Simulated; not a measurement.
Reactions of `[SiH3]B[CH2][SnH3]`.

Isolated molecules relaxed with PBE0-D4/def2-TZVP; ΔE leaves out vibrations. CCSD(T)/CBS is the MP2 limit (def2-TZVPP, def2-QZVPP) plus CCSD(T) − MP2 in def2-TZVPP, frozen cores. This one scheme is used for every species. DFT in def2-TZVPP. B3LYP here is the variant with VWN-RPA as its local correlation; programs differ in this. Elements past krypton have def2 core potentials. For Ge, Sn outer-core shells are correlated without core-valence functions, which leaves a few kJ/mol of doubt a bond. Scalar relativity is left out up to krypton. Each species was taken in one conformer, which may not be the lowest.

```tsv
reaction	MP2/CBS(def2) (kJ/mol)	B3LYP-D4 (kJ/mol)	B2PLYP (kJ/mol)	ωB97X-V (kJ/mol)
`[SiH3]B[CH2][SnH3]` + `O[SiH3]` → `[SiH3]BO[SiH3]` + `[CH3][SnH3]`	-83	-101	-103	-99
`[SiH3]B[CH2][SnH3]` + GeH₄ → `[GeH3][SnH3]` + `CB[SiH3]`	-18	-32	-32	-31
`[SiH3]B[CH2][SnH3]` + `O[Si]1(O)CO1` → `O[Si]1([SnH3])CO1` + `OCB[SiH3]`	233	199	207	198
`[SiH3]B[CH2][SnH3]` + `C=C[Si](N)(O)F` → `C=C[Si](N)(F)O[SiH3]` + `B[CH2][SnH3]`	-118	-117	-120	-114
`[SiH3]B[CH2][SnH3]` + `C=CNC` → `CNB[SiH3]` + `C=C[CH2][SnH3]`	-116	-118	-122	-117
`[SiH3]B[CH2][SnH3]` + `[CH3][Al]([CH3])[F]` → `[CH3][Al]([CH3])[BH][SiH3]` + `F[CH2][SnH3]`	410	367	376	362
`[SiH3]B[CH2][SnH3]` + `C=C(F)CS` → `C=C(F)B[SiH3]` + `SC[CH2][SnH3]`	45	35	34	36
`[SiH3]B[CH2][SnH3]` + CH₃OH → `C[O][SnH3]` + `CB[SiH3]`	16	0	-2	-3
`[SiH3]B[CH2][SnH3]` + `[OH][Ge][Cl]` → `[SiH3][O][Ge][Cl]` + `B[CH2][SnH3]`	-112	-108	-112	-105
`[SiH3]B[CH2][SnH3]` + `NCN` → `NCN[SiH3]` + `B[CH2][SnH3]`	-61	-57	-61	-56
```

Task: Give the CCSD(T)/CBS values in the same order. (An estimate is asked.)

Result: The calculation gave: -89, -22, 218, -113, -119, 384, 40, 11, -106, -54 kJ/mol.

Largest T1 diagnostic: 0.014, for `O[Si]1([SnH3])CO1`.

Wall-clock times of runs on species here (4 to 15 atoms): PBE0-D4/def2-TZVPP single point (28 runs), 0.7 to 4.8 s each on 2 to 4 threads, plus one NVIDIA H100 GPU for one of the runs; PBE0-D4/def2-TZVP vibrational analysis (24 runs), 17 s to 13 min each on 2 to 4 threads. They ran on various AMD EPYC, Arm Neoverse and Intel Xeon processors (where recorded). Some hosts and some GPUs were shared with other jobs. The program was a development build.
